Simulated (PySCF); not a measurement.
Choosing a molecule for a target property.

All species are isolated and taken at one optimised geometry, non-relativistic unless stated. Electronic properties by PySCF.

Dipoles, sizes and rotational constants follow the conformer. The torsions of the flexible species, by atom-mapped SMILES:
- `[N:1]#[C:2][C:3]([SiH3:4])([SiH3:5])[CH2:6][CH2:7][F:8]`: C2–C3–C6–C7 63°, C3–C6–C7–F8 73°
- `[CH3:1][O:2][CH2:3][CH2:4][Si:5]([SiH3:6])([SiH3:7])[CH2:8][F:9]`: C1–O2–C3–C4 178°, O2–C3–C4–Si5 -49°, C3–C4–Si5–Si6 50°, C4–Si5–C8–F9 -170°
- `[CH2:1]=[CH:2][CH2:3][P@:4]([CH3:5])(=[O:6])[C:7]([F:8])([F:9])[F:10]`: C1–C2–C3–P4 -121°, C2–C3–P4–C5 70°, C3–P4–C7–F8 64°
- `[F:1][c:2]1[cH:3][cH:4][c:5](-[n:6]2[n:7][cH:8][n:9][c:10]2[F:11])[cH:12][cH:13]1`: C4–C5–N6–N7 170°
- `[CH3:1][P@:2](=[O:3])([CH:4]1[CH2:5][CH2:6]1)[C:7]([F:8])([F:9])[F:10]`: C1–P2–C4–C5 165°, C1–P2–C7–F8 -179°
- `[CH3:1][C@@H:2]([F:3])[O:4][C:5](=[S:6])[CH2:7][C:8]([F:9])([F:10])[F:11]`: C1–C2–O4–C5 164°, C2–O4–C5–S6 -5°, O4–C5–C7–C8 -56°, C5–C7–C8–F9 -52°
- `[CH:1]#[C:2][CH2:3][n:4]1[n:5][c:6]([CH:7]=[CH2:8])[cH:9][c:10]1[CH3:11]`: C2–C3–N4–N5 -109°, N5–C6–C7–C8 178°

(1) Wanted: HOMO–LUMO gap below 7 eV (PBE0/pcSseg-1) and smallest rotational constant below 0.76 GHz (GFN2-xTB), at GFN2-xTB geometries. Which candidate meets both?
A. `C[P@](=O)(C1CC1)C(F)(F)F`
B. `Fc1ccc(-n2ncnc2F)cc1`
C. `C([Si]([SiH3])([SiH3])CF)COC`
D. `C=CC[P@](C)(=O)C(F)(F)F`
E. `[SiH3]C(C#N)(CCF)[SiH3]`

(2) Wanted: dipole moment below 3 D (PBE0/pcSseg-1) and HOMO energy above -6.8 eV (PBE0/pcSseg-1), at GFN2-xTB geometries. Which candidate meets both?
A. `COCC[Si]([SiH3])([SiH3])CF`
B. `N#CC([SiH3])([SiH3])CCF`
C. `C#CCn1nc(C=C)cc1C`
D. `C[C@@H](F)OC(=S)CC(F)(F)F`

## Answers

(1) B. Computed values:
| species | HOMO–LUMO gap | smallest rotational constant |
| --- | --- | --- |
| Fc1ccc(-n2ncnc2F)cc1 | 5.97 eV | 0.385 GHz |
| C([Si]([SiH3])([SiH3])CF)COC | 7.35 eV | 0.557 GHz |
| C=CC[P@](C)(=O)C(F)(F)F | 7.47 eV | 0.705 GHz |
| [SiH3]C(C#N)(CCF)[SiH3] | 8.26 eV | 0.967 GHz |
| C[P@](=O)(C1CC1)C(F)(F)F | 9.08 eV | 0.819 GHz |

(2) C. Computed values:
| species | dipole moment | HOMO energy |
| --- | --- | --- |
| C#CCn1nc(C=C)cc1C | 2.86 D | -6.38 eV |
| C[C@@H](F)OC(=S)CC(F)(F)F | 3.31 D | -7.14 eV |
| N#CC([SiH3])([SiH3])CCF | 3.46 D | -8.39 eV |
| COCC[Si]([SiH3])([SiH3])CF | 4.15 D | -7.70 eV |

Time and hardware: 7 timed runs behind this (PBE0/pcSseg-1 NMR shielding; inputs of 17 to 24 atoms) took 40 s to 2.5 min of wall time each (median 58 s), on one thread of Arm Neoverse N1 or Arm Neoverse V1 (where recorded). Some hosts were shared with other jobs, which can slow a run.
